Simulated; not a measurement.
Reactions of FH5OSi2 (`O[SiH2][SiH2]F`).

Isolated molecules relaxed with PBE0-D4/def2-TZVP; ΔE leaves out vibrations. CCSD(T)/CBS adds triple-zeta CCSD(T) − MP2 to the extrapolated MP2 energy (def2 sets, frozen cores). This one scheme is used for every species. One conformer a species, not always the lowest.

```csv
reaction,CCSD(T)/CBS(def2) (kJ/mol)
`O[SiH2][SiH2]F` + `O[Si](O)(O)O` → `O[Si](O)(O)O[SiH2]F` + `O[SiH3]`,-145
`O[SiH2][SiH2]F` + CH₄ → `C[SiH2][SiH2]F` + H₂O,?
`O[SiH2][SiH2]F` + `CF` → `O[SiH2][SiH2]CF` + H–F,141
`O[SiH2][SiH2]F` + `CN[SiH3]` → `CN([SiH3])[SiH2]O` + `F[SiH3]`,-94
`O[SiH2][SiH2]F` + NH₃ → `N[SiH2]F` + `O[SiH3]`,?
`O[SiH2][SiH2]F` + `CN[SiH2]O` → `CN([SiH2]O)[SiH2]F` + `O[SiH3]`,-98
`O[SiH2][SiH2]F` + `CO[SiH2]N` → `CO[SiH2]N[SiH2]F` + `O[SiH3]`,-95
`O[SiH2][SiH2]F` + `N[SiH3]` → `F[SiH2]N[SiH3]` + `O[SiH3]`,-99
`O[SiH2][SiH2]F` + H₂S → `O[SiH2][SiH2]S` + H–F,?
`O[SiH2][SiH2]F` + `N=C=O` → `O=C=N[SiH2]O` + `F[SiH3]`,-123
```

(1) Fill in the missing values. (Best estimate.)

Largest T1 diagnostic: 0.018, for `N=C=O`.

Answers

(1) The program gave: `O[SiH2][SiH2]F` + CH₄ → `C[SiH2][SiH2]F` + H₂O: +82.4 kJ/mol; `O[SiH2][SiH2]F` + NH₃ → `N[SiH2]F` + `O[SiH3]`: -87.8 kJ/mol; `O[SiH2][SiH2]F` + H₂S → `O[SiH2][SiH2]S` + H–F: +57.5 kJ/mol.

Wall-clock times of runs on species here: PBE0-D4/def2-TZVP vibrational analysis (19 runs), 0.8 s to 4.1 min each. They ran on 2 to 4 threads of various AMD EPYC, Arm Neoverse and Intel Xeon processors (where recorded), plus one NVIDIA H100 GPU for 2 of the runs. Some shared hosts and GPUs; development build.
